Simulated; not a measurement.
Species: Lr2+. Configuration: [Rn] 5f14 7s1 (the NIST ground configuration). Method: scalar-relativistic Kohn-Sham, r2SCAN, spin-polarised, spherical densities, finite nucleus; open shells are filled with parallel spins first (spin-orbit coupling, left out, can overturn this in heavy ions); meta-GGA in the generalised Kohn-Sham scheme; Fermi nuclear charge, rms radius 5.95 fm (estimated from 0.836 A^(1/3) + 0.57 fm); computed with a radial shooting solver on a logarithmic mesh with Libxc functionals.

Radial electron density D(r) = 4 pi r^2 rho(r):

r (bohr)   D(r) (e/bohr)  spin D(r)
0.0007788          30.79   0.000989
0.001064           44.03    0.00139
0.001453           61.44    0.00188
0.002002           83.63    0.00244
0.002735           108.2    0.00293
0.003736           132.2    0.00316
0.005145           150.3    0.00283
0.007029           155.3    0.00178
0.009602           146.4   0.000281
0.01312            134.5  -0.000497
0.01807            142.0    0.00112
0.02468            177.8    0.00459
0.03372            209.0    0.00519
0.04606            192.5   0.000651
0.06343            165.9    0.00185
0.08666            195.0    0.00938
0.1184             194.5   -0.00130
0.1617             138.4   0.000232
0.2227             152.3    0.00996
0.3043             127.7   -0.00151
0.4157             63.29     0.0396
0.5725             57.77    -0.0240
0.7821             42.87     0.0452
1.068              23.77     0.0596
1.46               11.77    -0.0197
2.01               3.780      0.285
2.746             0.9859      0.486
3.752             0.2892      0.261
5.125            0.04483     0.0444
7.058           0.001710    0.00171

D(r) has 5 maxima, at r = 0.00665, 0.0357, 0.102, 0.243, 0.563 bohr, and minima at 0.0143, 0.0629, 0.175, 0.484 bohr, inside which lie 1.81, 10.63, 30.18, 63.02 electrons.

Run time: the calculation behind this took 0.51 s of wall time on one thread of Intel Xeon Platinum 8259CL. The host was shared with other jobs.
